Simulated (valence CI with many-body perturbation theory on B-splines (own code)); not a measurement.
# Bk LXXXV: electric-dipole lines

Computed by relativistic CI+MBPT: three valence electrons over a frozen Dirac-Fock core [Ne], radial functions for each j: 11 s, 11 p, 9 d, 7 f, 5 g, 2 h, 1 i, with the one-electron correlation potential Σ1, the two-electron term Σ2, the three-electron term Σ3, Breit, model QED; selected CI, second order for the rest (own B-spline code, finite nucleus).

The last digits are not significant, and no measured levels were compared; by estimate large intervals hold to a few tenths of a per cent, small ones and those within an open d or f shell to about a per cent.

Lines 201 to 250 of 273 in falling wavelength, among levels below 4078.0 eV, chosen from the strongest by gf and those to the six lowest levels. Wavelengths and rates use the calculated energies. Electric multipoles are in the length gauge, E1 and E2 with the static RPA response of the core. Weak lines are less certain than strong ones. Lines between different terms over intervals too small for the method are left out, as are lines whose strength nearly cancels. The highest levels of a list are the least certain.

Levels are named by their leading jj configuration (3d3/2^4 stands for four electrons in 3d with j = 3/2), which in mixed levels can hold well under half, so a name can repeat and another be missing. Letters in brackets count levels of one name in rising energy.

| λ vac (nm) | Upper | Lower | A (s⁻¹) | log gf | Branch % |
| --- | --- | --- | --- | --- | --- |
| 0.7189 | (3s 3d3/2^2) J=1/2 | (3s 3p1/2 3d3/2) J=1/2 | 3.27e+13 | -0.30 | 46.7 |
| 0.7169 | (3s 3p3/2 3d3/2) J=5/2 [c] | (3s 3p1/2 3p3/2) J=3/2 [b] | 5.25e+12 | -0.61 | 7.1 |
| 0.7140 | (3s 3p3/2 3d3/2) J=3/2 [b] | (3s 3p1/2 3p3/2) J=5/2 | 3.79e+08 | -4.94 | 0.0 |
| 0.7125 | (3s 3d3/2^2) J=5/2 | (3s 3p1/2 3d3/2) J=5/2 | 2.00e+13 | -0.04 | 27.8 |
| 0.7119 | (3s 3p3/2 3d3/2) J=1/2 [b] | (3s 3p1/2 3p3/2) J=3/2 [b] | 2.43e+11 | -2.43 | 0.3 |
| 0.7119 | (3s 3d3/2^2) J=5/2 | (3p1/2^2 3p3/2) J=3/2 | 1.43e+12 | -1.19 | 2.0 |
| 0.7116 | (3s 3d3/2 3d5/2) J=5/2 [b] | (3s 3p1/2 3d5/2) J=5/2 [a] | 3.47e+12 | -0.80 | 8.1 |
| 0.7089 | (3p1/2 3p3/2 3d3/2) J=3/2 [c] | (3s 3p1/2 3d3/2) J=3/2 [a] | 5.22e+12 | -0.80 | 8.6 |
| 0.7079 | (3s 3p3/2 3d3/2) J=5/2 [c] | (3s 3p1/2 3p3/2) J=5/2 | 7.36e+12 | -0.48 | 9.9 |
| 0.7031 | (3s 3p3/2 3d3/2) J=3/2 [b] | (3s 3p1/2 3p3/2) J=3/2 [a] | 1.18e+12 | -1.46 | 1.9 |
| 0.6972 | (3s 3p3/2 3d3/2) J=5/2 [c] | (3s 3p1/2 3p3/2) J=3/2 [a] | 3.97e+11 | -1.76 | 0.5 |
| 0.6925 | (3s 3p3/2 3d3/2) J=1/2 [b] | (3s 3p1/2 3p3/2) J=3/2 [a] | 3.74e+10 | -3.27 | 0.0 |
| 0.6372 | (3s 3p3/2 3d5/2) J=5/2 [a] | (3s 3p1/2 3p3/2) J=3/2 [b] | 1.49e+11 | -2.26 | 2.4 |
| 0.6316 | (3s 3p3/2 3d5/2) J=3/2 [a] | (3s 3p1/2 3p3/2) J=3/2 [b] | 2.88e+11 | -2.16 | 5.9 |
| 0.6301 | (3s 3p3/2 3d5/2) J=5/2 [a] | (3s 3p1/2 3p3/2) J=5/2 | 3.87e+11 | -1.86 | 6.3 |
| 0.6268 | (3s 3p3/2 3d5/2) J=7/2 [a] | (3s 3p1/2 3p3/2) J=5/2 | 2.46e+11 | -1.94 | 10.2 |
| 0.6245 | (3s 3p3/2 3d5/2) J=3/2 [a] | (3s 3p1/2 3p3/2) J=5/2 | 3.92e+09 | -4.04 | 0.1 |
| 0.6239 | (3s 3p1/2 3d5/2) J=3/2 | (3s 3p1/2^2) J=1/2 | 1.00e+12 | -1.63 | 42.8 |
| 0.6216 | (3s 3p3/2 3d5/2) J=5/2 [a] | (3s 3p1/2 3p3/2) J=3/2 [a] | 4.10e+09 | -3.85 | 0.1 |
| 0.6213 | (3s 3p3/2 3d5/2) J=1/2 | (3s 3p1/2 3p3/2) J=3/2 [b] | 2.70e+11 | -2.51 | 10.1 |
| 0.6175 | (3s 3p3/2 3d5/2) J=7/2 [b] | (3s 3p1/2 3p3/2) J=5/2 | 2.53e+11 | -1.94 | 0.7 |
| 0.6162 | (3s 3p3/2 3d5/2) J=3/2 [a] | (3s 3p1/2 3p3/2) J=3/2 [a] | 1.50e+11 | -2.47 | 3.1 |
| 0.6161 | (3s 3p3/2 3d5/2) J=3/2 [b] | (3s 3p1/2 3p3/2) J=3/2 [b] | 2.22e+08 | -5.30 | 0.0 |
| 0.6154 | (3s 3p3/2 3d5/2) J=5/2 [b] | (3s 3p1/2 3p3/2) J=3/2 [b] | 2.17e+11 | -2.13 | 0.6 |
| 0.6094 | (3s 3p3/2 3d5/2) J=3/2 [b] | (3s 3p1/2 3p3/2) J=5/2 | 1.92e+11 | -2.37 | 0.5 |
| 0.6087 | (3s 3p3/2 3d5/2) J=5/2 [b] | (3s 3p1/2 3p3/2) J=5/2 | 7.76e+10 | -2.59 | 0.2 |
| 0.6064 | (3s 3p3/2 3d5/2) J=1/2 | (3s 3p1/2 3p3/2) J=3/2 [a] | 4.60e+08 | -5.29 | 0.0 |
| 0.6015 | (3s 3p3/2 3d5/2) J=3/2 [b] | (3s 3p1/2 3p3/2) J=3/2 [a] | 5.33e+09 | -3.94 | 0.0 |
| 0.6008 | (3s 3p3/2 3d5/2) J=5/2 [b] | (3s 3p1/2 3p3/2) J=3/2 [a] | 5.23e+10 | -2.77 | 0.2 |
| 0.5692 | (3p1/2 3p3/2 3d3/2) J=5/2 [a] | (3s^2 3p3/2) J=3/2 | 3.53e+09 | -3.99 | 0.0 |
| 0.5657 | (3p1/2 3p3/2 3d3/2) J=3/2 [a] | (3s^2 3p3/2) J=3/2 | 1.14e+08 | -5.66 | 0.0 |
| 0.5616 | (3p1/2 3d3/2^2) J=5/2 | (3s 3p1/2 3p3/2) J=3/2 [b] | 1.55e+10 | -3.36 | 0.2 |
| 0.5584 | (3p1/2^2 3d3/2) J=3/2 | (3s^2 3p1/2) J=1/2 | 5.84e+09 | -3.96 | 2.0 |
| 0.5560 | (3p1/2 3d3/2^2) J=5/2 | (3s 3p1/2 3p3/2) J=5/2 | 3.51e+09 | -4.01 | 0.1 |
| 0.5560 | (3p1/2 3p3/2 3d3/2) J=3/2 [b] | (3s^2 3p3/2) J=3/2 | 8.33e+08 | -4.81 | 0.0 |
| 0.5550 | (3p1/2 3p3/2 3d3/2) J=5/2 [b] | (3s^2 3p3/2) J=3/2 | 1.43e+10 | -3.40 | 0.0 |
| 0.5535 | (3p1/2 3p3/2 3d3/2) J=1/2 [b] | (3s^2 3p3/2) J=3/2 | 1.51e+09 | -4.86 | 0.0 |
| 0.5494 | (3p1/2 3d3/2^2) J=5/2 | (3s 3p1/2 3p3/2) J=3/2 [a] | 1.89e+09 | -4.29 | 0.0 |
| 0.5478 | (3p1/2 3p3/2 3d3/2) J=3/2 [c] | (3s^2 3p3/2) J=3/2 | 2.36e+09 | -4.37 | 0.0 |
| 0.5457 | (3p1/2 3d3/2^2) J=1/2 | (3s 3p1/2 3p3/2) J=3/2 [b] | 8.31e+08 | -5.13 | 0.0 |
| 0.5455 | (3p1/2 3d3/2^2) J=3/2 | (3s 3p1/2 3p3/2) J=3/2 [b] | 7.75e+09 | -3.86 | 0.0 |
| 0.5429 | (3s 3d3/2^2) J=5/2 | (3s^2 3p3/2) J=3/2 | 1.06e+10 | -3.55 | 0.0 |
| 0.5402 | (3p1/2 3d3/2^2) J=3/2 | (3s 3p1/2 3p3/2) J=5/2 | 3.27e+08 | -5.24 | 0.0 |
| 0.5340 | (3p1/2 3d3/2^2) J=3/2 | (3s 3p1/2 3p3/2) J=3/2 [a] | 8.40e+08 | -4.84 | 0.0 |
| 0.4965 | (3p1/2 3p3/2 3d5/2) J=5/2 [a] | (3s^2 3p3/2) J=3/2 | 1.26e+08 | -5.55 | 0.0 |
| 0.4925 | (3p1/2 3p3/2 3d5/2) J=5/2 [b] | (3s^2 3p3/2) J=3/2 | 7.92e+07 | -5.76 | 0.0 |
| 0.4902 | (3p1/2 3p3/2 3d5/2) J=1/2 | (3s^2 3p3/2) J=3/2 | 9.76e+08 | -5.15 | 0.0 |
| 0.4895 | (3s 3d3/2 3d5/2) J=5/2 [a] | (3s^2 3p3/2) J=3/2 | 5.24e+08 | -4.95 | 0.0 |
| 0.4822 | (3s 3d3/2 3d5/2) J=5/2 [b] | (3s^2 3p3/2) J=3/2 | 2.02e+09 | -4.37 | 0.0 |
| 0.4802 | (3s 3d3/2 3d5/2) J=3/2 [b] | (3s^2 3p3/2) J=3/2 | 2.36e+09 | -4.49 | 0.0 |

How does gf follow from A for the line at 0.6301 nm?

gf = 1.4992 × (2J+1)_upper × A / σ², with σ = 15870628 cm⁻¹ and 2J+1 = 6: gf = 0.0138.

Time and hardware: the run behind this took 1.7 min of wall time on one thread of Arm Neoverse V1. The host was shared, so the time is rough.
